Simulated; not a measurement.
The numbers below are computed, except where a source is named.
The curium ion Cm37+, configuration [Kr] 4d9.5 4f13 5s0.5 (fractional occupations, a model configuration). Level of theory: scalar-relativistic Kohn-Sham, OLYP, spin-polarised, spherical densities, finite nucleus; open shells are filled with parallel spins first (spin-orbit coupling, left out, can overturn this in heavy ions); Fermi nuclear charge, rms radius 5.8153 fm (a radial shooting solver on a logarithmic mesh with Libxc functionals).

Unscreened Slater integrals over Kohn-Sham orbitals (hartree). They are taken over the spin-up orbitals.

integral,value
"F0(5s,5s)",1.6245
"F0(5s,4f)",1.9447
"G3(5s,4f)",0.22238
"F0(5s,4d)",1.9272
"G2(5s,4d)",0.23598
"F0(5s,4p)",1.9359
"G1(5s,4p)",0.19768
"F0(4f,4f)",2.9370
"F2(4f,4f)",1.5476
"F4(4f,4f)",1.0077
"F6(4f,4f)",0.73649
"F0(4f,4d)",2.8291
"F2(4f,4d)",1.4127
"F4(4f,4d)",0.91771
"G1(4f,4d)",1.4964
"G3(4f,4d)",1.0158
"G5(4f,4d)",0.74131
"F0(4f,4p)",2.8597
"F2(4f,4p)",1.4488
"G2(4f,4p)",1.1857
"G4(4f,4p)",0.85921
"F0(4d,4d)",2.7749
"F2(4d,4d)",1.4169
"F4(4d,4d)",0.96066
"F0(4d,4p)",2.8002
"F2(4d,4p)",1.4382
"G1(4d,4p)",1.8050
"G3(4d,4p)",1.1484
"F0(4p,4p)",2.8326
"F2(4p,4p)",1.4773

Derived for the open shells (J is the average intra-shell exchange parameter used in DFT+U). 4d: Racah B = F2/49 - 5 F4/441 = 0.01802 hartree, C = 35 F4/441 = 0.07624 hartree, C/B = 4.23, F4/F2 = 0.678, J = (F2 + F4)/14 = 0.1698 hartree. 4f: F4/F2 = 0.651, F6/F2 = 0.476, J = (286 F2 + 195 F4 + 250 F6)/6435 = 0.1279 hartree.

Time and hardware: the run behind this took 0.28 s of wall time on one thread (processor not recorded).
